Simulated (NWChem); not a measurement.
System: bifluoride (HF2 anion); SMILES of its parts F.[F-]

NWChem input:

```
start job
memory heap 200 mb stack 900 mb global 1100 mb
charge -1
geometry units angstroms
  F      0.000000     0.000000    -1.150289
  H      0.000000     0.000000     0.000000
  F      0.000000     0.000000     1.150289
end
basis spherical
  F library def2-tzvp
  H library def2-tzvp
end
dft
  xc becke88 perdew86
  iterations 150
end
driver
  maxiter 120
end
task dft optimize
task dft freq
```

Excerpt of the output:

```
             Northwest Computational Chemistry Package (NWChem) 7.3.0
             --------------------------------------------------------

 ORDER OF PRIMARY AXIS IS BEING SET TO 4
 D4H symmetry detected

 AUTOZ failed to generate good internal coordinates.
 Cartesian coordinates will be used in optimizations.

                             Geometry "geometry" -> ""
                             -------------------------

 Output coordinates in angstroms (scale by  1.889725989 to convert to a.u.)

  No.       Tag          Charge          X              Y              Z
 ---- ---------------- ---------- -------------- -------------- --------------
    1 F                    9.0000     0.00000000     0.00000000    -1.15028900
    2 H                    1.0000     0.00000000     0.00000000     0.00000000
    3 F                    9.0000     0.00000000     0.00000000     1.15028900

 Effective nuclear repulsion energy (a.u.)      26.9122534133

      Symmetry information
      --------------------

 Group name             D4h
 Group number             28
 Group order              16
 No. of unique centers     2

  perdew86 is a nonlocal functional; adding perdew81 local functional.

                           NWChem Geometry Optimization
                           ----------------------------

 maximum gradient threshold         (gmax) =   0.000450
 rms gradient threshold             (grms) =   0.000300
 maximum cartesian step threshold   (xmax) =   0.001800
 rms cartesian step threshold       (xrms) =   0.001200
 fixed trust radius                (trust) =   0.300000
 source of zmatrix                         =

          -------------------
          Energy Minimization
          -------------------

 Using diagonal initial Hessian

          --------
          Step   0

                                 NWChem DFT Module
                                 -----------------

 Summary of "ao basis" -> "ao basis" (spherical)
 ------------------------------------------------------------------------------
       Tag                 Description            Shells   Functions and Types
 ---------------- ------------------------------  ------  ---------------------
 F                         def2-tzvp                11       31   5s3p2d1f
 H                         def2-tzvp                 4        6   3s1p

      Symmetry analysis of basis
      --------------------------

[...]

      ----------------------
      Optimization converged
      ----------------------

  Step       Energy      Delta E   Gmax     Grms     Xrms     Xmax
  ---- ---------------- -------- -------- -------- -------- --------
@    2    -200.44899957 -6.1D-07  0.00001  0.00001  0.00070  0.00149
                                     ok       ok       ok       ok

                         Geometry "geometry" -> "geometry"
                         ---------------------------------

 Output coordinates in angstroms (scale by  1.889725989 to convert to a.u.)

  No.       Tag          Charge          X              Y              Z
 ---- ---------------- ---------- -------------- -------------- --------------
    1 F                    9.0000     0.00000000     0.00000000    -1.16094468
    2 H                    1.0000     0.00000000     0.00000000     0.00000000
    3 F                    9.0000     0.00000000     0.00000000     1.16094468

 Effective nuclear repulsion energy (a.u.)      26.6652403791

      Symmetry information
      --------------------

 Group name             D4h
 Group number             28
 Group order              16
 No. of unique centers     2

[second-derivative integrals and response iterations left out]

  Vibrational analysis via the FX method

  See chapter 2 in "Molecular Vibrations" by Wilson, Decius and Cross

  Vib: Default input used

[...]

 Rotational Constants
 --------------------
 A=   0.000000 cm-1  (  0.000000 K)
 B=   0.329177 cm-1  (  0.473602 K)
 C=   0.329177 cm-1  (  0.473602 K)

 Temperature                      =   298.15K
 frequency scaling parameter      =   1.0000

 Linear Molecule

 Zero-Point correction to Energy  =    6.741 kcal/mol  (  0.010742 au)
 Thermal correction to Energy     =    8.340 kcal/mol  (  0.013291 au)
 Thermal correction to Enthalpy   =    8.932 kcal/mol  (  0.014234 au)

 Total Entropy                    =   50.827 cal/mol-K
   - Translational                =   36.895 cal/mol-K (mol. weight =  39.0046)
   - Rotational                   =   13.411 cal/mol-K (symmetry #  =        2)
   - Vibrational                  =    0.520 cal/mol-K

 Cv (constant volume heat capacity) =    6.383 cal/mol-K
   - Translational                  =    2.979 cal/mol-K
   - Rotational                     =    1.986 cal/mol-K
   - Vibrational                    =    1.417 cal/mol-K

[normal modes left out]

 ----------------------------------------------------------------------------
 Normal Eigenvalue ||           Projected Infra Red Intensities
  Mode   [cm**-1]  || [atomic units] [(debye/angs)**2] [(KM/mol)] [arbitrary]
 ------ ---------- || -------------- ----------------- ---------- -----------
    1       -0.000 ||    0.012988           0.300        12.661       0.373
    2       -0.000 ||    0.012652           0.292        12.334       0.363
    3       -0.000 ||    0.012988           0.300        12.661       0.373
    4       -0.000 ||    0.025641           0.592        24.996       0.736
    5       -0.000 ||    0.012652           0.292        12.334       0.363
    6      600.096 ||    0.000000           0.000         0.000       0.000
    7     1267.011 ||    0.110936           2.559       108.146       3.182
    8     1267.012 ||    0.110936           2.559       108.146       3.182
    9     1583.519 ||    2.838676          65.491      2767.282      81.429
 ----------------------------------------------------------------------------
```

Level: BP86/def2-TZVP. Sets without diffuse functions describe the anion's extra electron poorly.
